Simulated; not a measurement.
Reactions of `[F][Al]([F])[SH]`.

Isolated molecules relaxed with PBE0-D4/def2-TZVP; ΔE leaves out vibrations. CCSD(T)/CBS is the MP2 limit (def2-TZVPP, def2-QZVPP) plus CCSD(T) − MP2 in def2-TZVPP, frozen cores. This one scheme is used for every species. DFT in def2-TZVPP. def2 core potentials past Kr. For Ge, In, Se outer-core shells are correlated without core-valence functions, which leaves a few kJ/mol of doubt a bond. Scalar relativity is left out up to krypton. One conformer a species, not always the lowest. Close contacts that the SMILES don't draw, and that count in the energies: H···Al 1.92 Å in `B[S][Al]([F])[F]`; H···Al 1.95 Å in `BN[CH]1[CH2][AlH]1`; H···Al 2.02 Å in `B[NH][Al]([F])[SH]`.

```
                                                                              reaction  PBE0-D4 (kJ/mol)  CCSD(T)/CBS(def2) (kJ/mol)
       `[F][Al]([F])[SH]` + `C[Se][GeH2][OH]` → `C[Se][Al]([F])[F]` + `[OH][GeH2][SH]`                 9                          10
                              `[F][Al]([F])[SH]` + `C=N` → `N=[CH][Al]([F])[SH]` + H–F               171                         179
 `[F][Al]([F])[SH]` + `[OH][Al]([OH])[SH]` → `[OH][Al]([F])[F]` + `[OH][Al]([SH])[SH]`                 0                           0
   `[F][Al]([F])[SH]` + `CC(C)[NH][InH][F]` → `CC(C)[NH][Al]([F])[F]` + `[F][InH][SH]`               -59                         -50
                                  `[F][Al]([F])[SH]` + `BS` → `B[S][Al]([F])[F]` + H₂S                 3                           2
                               `[F][Al]([F])[SH]` + CH₃NH₂ → `C[NH][Al]([F])[F]` + H₂S                24                          19
             `[F][Al]([F])[SH]` + `CO[SiH](C)Cl` → `[F][Al]([SH])[Cl]` + `CO[SiH](C)F`               -24                         -25
                                `[F][Al]([F])[SH]` + `CCO` → `CC[O][Al]([F])[F]` + H₂S               -11                         -19
`[F][Al]([F])[SH]` + `BN[CH]1[CH2][AlH]1` → `B[NH][Al]([F])[SH]` + `F[CH]1[CH2][AlH]1`               155                         165
                            `[F][Al]([F])[SH]` + `N=C=O` → `O=C=[N][Al]([F])[F]` + H₂S               -20                         -26
```

Largest T1 diagnostic: 0.018, for `N=C=O`.

Wall times of runs on species here (2 to 15 atoms): PBE0-D4/def2-TZVPP single point (28 runs), 0.15 to 6.5 s each on 2 to 4 threads, plus one NVIDIA H100 GPU for 2 of the runs; MP2/def2-QZVPP single point (19 runs), 4.9 to 35 s each on 2 to 4 threads, plus one NVIDIA H100 GPU for 2 of the runs; CCSD(T)/def2-TZVPP single point (28 runs), 0.25 s to 4 min each on 2 to 4 threads, plus one NVIDIA H100 GPU for 7 of the runs; PBE0-D4/def2-TZVP vibrational analysis (24 runs), 1.2 s to 3.8 min each on 2 to 4 threads. They ran on various AMD EPYC, Arm Neoverse and Intel Xeon processors (where recorded). Some hosts and some GPUs were shared with other jobs. The program was a development build.
